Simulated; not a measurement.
Reactions of Cl2H3InOSi, SMILES `[SiH3][O][In]([Cl])[Cl]`.

Computed with an electronic-structure code on PBE0-D4/def2-TZVP structures; ΔE is electronic, products minus reactants. CCSD(T)/CBS adds triple-zeta CCSD(T) − MP2 to the extrapolated MP2 energy (def2 sets, frozen cores). This one scheme is used for every species. DFT in def2-TZVPP. B3LYP here is the variant with VWN-RPA as its local correlation; programs differ in this. def2 core potentials past Kr. For Ge, I, In, W outer-core shells are correlated without core-valence functions, which leaves a few kJ/mol of doubt a bond. Scalar relativity is left out up to krypton. Each species was taken in one conformer, which may not be the lowest.

```json
{"reaction": "`[SiH3][O][In]([Cl])[Cl]` + `[OH][W]([OH])([F])([Cl])([Cl])[Cl]` → `[F][In]([Cl])[O][SiH3]` + `[OH][W]([OH])([Cl])([Cl])([Cl])[Cl]`", "HF/CBS(def2) (eV)": "1.07", "MP2/CBS(def2) (eV)": "0.59", "B3LYP-D4 (eV)": "0.80", "CCSD(T)/CBS(def2) (eV)": "0.74"}
{"reaction": "`[SiH3][O][In]([Cl])[Cl]` + HI → `[Cl][In]([Cl])[I]` + `O[SiH3]`", "HF/CBS(def2) (eV)": "-1.15", "MP2/CBS(def2) (eV)": "-1.17", "B3LYP-D4 (eV)": "-1.09", "CCSD(T)/CBS(def2) (eV)": "-1.08"}
{"reaction": "`[SiH3][O][In]([Cl])[Cl]` + `CSCN` → `C[S][In]([Cl])[Cl]` + `NCO[SiH3]`", "HF/CBS(def2) (eV)": "-0.33", "MP2/CBS(def2) (eV)": "-0.20", "B3LYP-D4 (eV)": "-0.35", "CCSD(T)/CBS(def2) (eV)": "-0.22"}
{"reaction": "`[SiH3][O][In]([Cl])[Cl]` + `O=COC[SiH2]S` → `[SiH3][O][In]([SH])[Cl]` + `O=COC[SiH2]Cl`", "HF/CBS(def2) (eV)": "-0.22", "MP2/CBS(def2) (eV)": "-0.31", "B3LYP-D4 (eV)": "-0.28", "CCSD(T)/CBS(def2) (eV)": "-0.28"}
{"reaction": "`[SiH3][O][In]([Cl])[Cl]` + `N=C(O)[SiH3]` → `[OH][In]([Cl])[Cl]` + `N=C([SiH3])O[SiH3]`", "HF/CBS(def2) (eV)": "0.30", "MP2/CBS(def2) (eV)": "0.17", "B3LYP-D4 (eV)": "0.14", "CCSD(T)/CBS(def2) (eV)": "0.18"}
{"reaction": "`[SiH3][O][In]([Cl])[Cl]` + `[SiH3]C1BO1` → `[Cl][In]([Cl])[CH]1BO1` + `[SiH3]O[SiH3]`", "HF/CBS(def2) (eV)": "-0.72", "MP2/CBS(def2) (eV)": "-0.65", "B3LYP-D4 (eV)": "-0.69", "CCSD(T)/CBS(def2) (eV)": "-0.61"}
{"reaction": "`[SiH3][O][In]([Cl])[Cl]` + `CCC(O)O` → `C[CH2][In]([Cl])[Cl]` + `OC(O)O[SiH3]`", "HF/CBS(def2) (eV)": "0.63", "MP2/CBS(def2) (eV)": "0.58", "B3LYP-D4 (eV)": "0.45", "CCSD(T)/CBS(def2) (eV)": "0.58"}
{"reaction": "`[SiH3][O][In]([Cl])[Cl]` + H₂S → `[SH][In]([Cl])[Cl]` + `O[SiH3]`", "HF/CBS(def2) (eV)": "-0.51", "MP2/CBS(def2) (eV)": "-0.57", "B3LYP-D4 (eV)": "-0.58", "CCSD(T)/CBS(def2) (eV)": "-0.52"}
{"reaction": "`[SiH3][O][In]([Cl])[Cl]` + `NB(S)Cl` → `[NH2][In]([Cl])[O][SiH3]` + `SB(Cl)Cl`", "HF/CBS(def2) (eV)": "1.62", "MP2/CBS(def2) (eV)": "1.23", "B3LYP-D4 (eV)": "1.33", "CCSD(T)/CBS(def2) (eV)": "1.28"}
{"reaction": "`[SiH3][O][In]([Cl])[Cl]` + `[SH][GeH3]` → `[SiH3][S][GeH3]` + `[OH][In]([Cl])[Cl]`", "HF/CBS(def2) (eV)": "0.65", "MP2/CBS(def2) (eV)": "0.34", "B3LYP-D4 (eV)": "0.37", "CCSD(T)/CBS(def2) (eV)": "0.38"}
```

Largest T1 diagnostic: 0.023, for `[OH][W]([OH])([Cl])([Cl])([Cl])[Cl]`.

Wall-clock times of runs on species here (2 to 13 atoms): PBE0-D4/def2-TZVPP single point (29 runs), 0.25 to 12 s each on 2 to 4 threads, plus one NVIDIA H100 GPU for 3 of the runs; B3LYP-D4/def2-TZVPP single point (29 runs), 0.25 to 21 s each on 2 to 4 threads, plus one NVIDIA H100 GPU for 3 of the runs; PBE0-D4/def2-TZVP relaxation (29 runs), 0.6 s to 2.4 min each on 2 to 4 threads, plus one NVIDIA H100 GPU for 5 of the runs; CCSD(T)/def2-TZVPP single point (29 runs), 0.3 s to 7.8 min each on 2 to 4 threads, plus one NVIDIA H100 GPU for 6 of the runs; PBE0-D4/def2-TZVP vibrational analysis (23 runs), 2.9 s to 4.7 min each on 2 to 4 threads, plus one NVIDIA H100 GPU for 2 of the runs. They ran on various AMD EPYC, Arm Neoverse and Intel Xeon processors (where recorded). Some hosts and some GPUs were shared, and the program was a development build.
